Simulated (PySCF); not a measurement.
## A search over the determinants of FrSi

Unrestricted PBE0; Fr cc-pVTZ-X2C, Si cc-pVTZ-DK; spin-free X2C with a Gaussian nucleus (PySCF 2.14). Outer shells of the fragments: Fr 7s1; Si 3s2 3p2.

Followed along the bond (rough minima from three points):

| 2Ms+1 | unpaired | ⟨S²⟩ at the start | R at minimum (Å) | Te (eV) |
| --- | --- | --- | --- | --- |
| 4 | σ ↑, π ↑↑ | 3.75 | 3.34 | 0.00 |
| 2 | σ ↓, π ↑↑ | 1.77 | 3.36 | 0.44 |
| 2 | σ ↑ | 0.76 | 3.35 | 1.28 |
| 2 | π ↑ | 0.77 | none in the scan | ≤ 0.92 |
| 2 | π ↑ | 0.76 | none in the scan | ≤ 1.36 |

Solutions found at the starting distance of 3.320 Å, counted from the lowest of them; the search is not exhaustive and high or unbound solutions are not listed, so other states can lie among these:

| 2Ms+1 | unpaired | term | E (eV) | ⟨S²⟩ | ⟨Lz²⟩ | μ (D) |
| --- | --- | --- | --- | --- | --- | --- |
| 4 | σ ↑, π ↑↑ | ⁴Σ⁻ | 0.00 | 3.75 | 0.07 | -9.59 |
| 2 | σ ↓, π ↑↑ | mixed | 0.44 | 1.77 | 0.07 | -9.09 |
| 2 | σ ↑, π ↑↓ | mixed | 0.44 | 1.77 | 2.11 | -9.38 |
| 2 | π ↑ | ²Π | 1.02 | 0.77 | 1.08 | -6.90 |
| 2 | σ ↑ | mixed | 1.28 | 0.76 | 2.08 | -9.31 |
| 2 | π ↑ | ²Π | 1.46 | 0.76 | 1.10 | -10.41 |

A term symbol is given only where ⟨S²⟩ and ⟨Lz²⟩ are close to those of a pure state; real π, δ and φ orbitals otherwise mix terms. A positive dipole means Fr(−)Si(+).

These are scalar-relativistic numbers at best; spin–orbit coupling would shift them, the dissociation energy most.

Cost: the PySCF run behind this (2 atoms in its input) needed 4.3 min of wall time on 2 threads of Arm Neoverse N1. The host was shared with other jobs.
